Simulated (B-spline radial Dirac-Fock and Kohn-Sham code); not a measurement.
Model: relaxed Dirac-Fock hole states (ΔSCF) with Breit and QED corrections and a finite nucleus. Program: a radial finite-basis atomic code. Free neutral atoms.

Question: Order these X-ray lines by photon energy, lowest first.
A. Bi Lβ2
B. Bi Lα2
C. Ra Lγ1
D. Es Lβ2
E. Bk Lβ5
F. Cm Lβ15

Answer: B (10729.4 eV), A (12974.6 eV), C (17842.5 eV), F (18045.4 eV), E (19310.9 eV), D (19412.8 eV).

Values without a named source are computed, but for edge energies of neutral atoms, which are taken from tables.
